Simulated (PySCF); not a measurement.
Core-level binding energies of Ga(NH2Me)Et3

Ga(NH2Me)Et3, C₇H₂₀GaN.
Geometry (PBE0-D3(BJ)/def2-SVP, Å), atoms numbered from 1 in this order:
```xyz
29
C7H20GaN angstrom
Ga    -0.0490   -0.0758   -0.3616
N     -0.0795   -0.0194    1.8003
C      0.5446   -1.1656    2.4555
H     -1.0568    0.0733    2.0773
H      0.3771    0.8518    2.0709
H      0.5185   -1.1028    3.5556
H      0.0311   -2.0840    2.1402
H      1.5906   -1.2416    2.1294
C      1.9313   -0.1002   -0.6728
C      2.3054    0.1778   -2.1281
H      2.3520   -1.0728   -0.3604
H      2.4081    0.6567   -0.0218
H      3.3956    0.1767   -2.3031
H      1.8732   -0.5733   -2.8105
H      1.9289    1.1588   -2.4639
C     -0.9721    1.6712   -0.7055
C     -0.2247    2.8985   -0.1903
H     -1.9960    1.6434   -0.2894
H     -1.1151    1.7588   -1.7976
H     -0.7371    3.8502   -0.4174
H     -0.0920    2.8790    0.9071
H      0.7876    2.9682   -0.6219
C     -1.1123   -1.7471   -0.6600
C     -2.4589   -1.7844    0.0580
H     -0.5095   -2.6330   -0.3911
H     -1.2761   -1.8351   -1.7491
H     -3.0513   -2.6878   -0.1712
H     -2.3469   -1.7672    1.1579
H     -3.0862   -0.9165   -0.2057
```

Theory: delta-SCF UKS SCAN, pcX-2 on the ionised atom, pcseg-1 elsewhere, spin-free X2C (PySCF 2.14.0). Each binding energy is the total energy of the core-ionised species, with the hole localised on one atom, minus that of the ground state; both are solved self-consistently, so orbital relaxation is included.

Problem. List the computed XPS lines with their assignment.

Solution. 
| atom(s) | bonded to | level | binding energy (eV) | above the level's lowest (eV) | count |
| --- | --- | --- | --- | --- | --- |
| N2 | C, 2 H and Ga | N 1s | 406.43 | 0.00 | 1 |
| C3 | N and 3 H | C 1s | 292.27 | +3.45 | 1 |
| C9/C16/C23 | C, 2 H and Ga | C 1s | 288.82 | 0.00 | 3 |
| C10/C17/C24 | C and 3 H | C 1s | 289.88 | +1.06 | 3 |

Lowest listed C 1s: C9/C16/C23, bonded to C, 2 H and Ga. Highest, 3.45 eV above it: C3, bonded to N and 3 H.

Problem. Express the binding energy of C 1s of C10/C17/C24 in atomic units and per mole.

Solution. 289.88 eV = 10.6529 Eh = 27969 kJ/mol.

One atom of each set of topologically equivalent atoms was ionised and stands for the set; in this conformer not all members are related by symmetry, and their own values weren't computed. No level of gallium is listed. Isolated species at its PBE0-D3(BJ)/def2-SVP geometry (one conformer only).

Cost: the PySCF run behind this (29 atoms in its input) took 98 s on 2 threads of Intel Xeon Platinum 8259CL, with a peak memory of 1.5 GiB. The host was shared with other jobs.
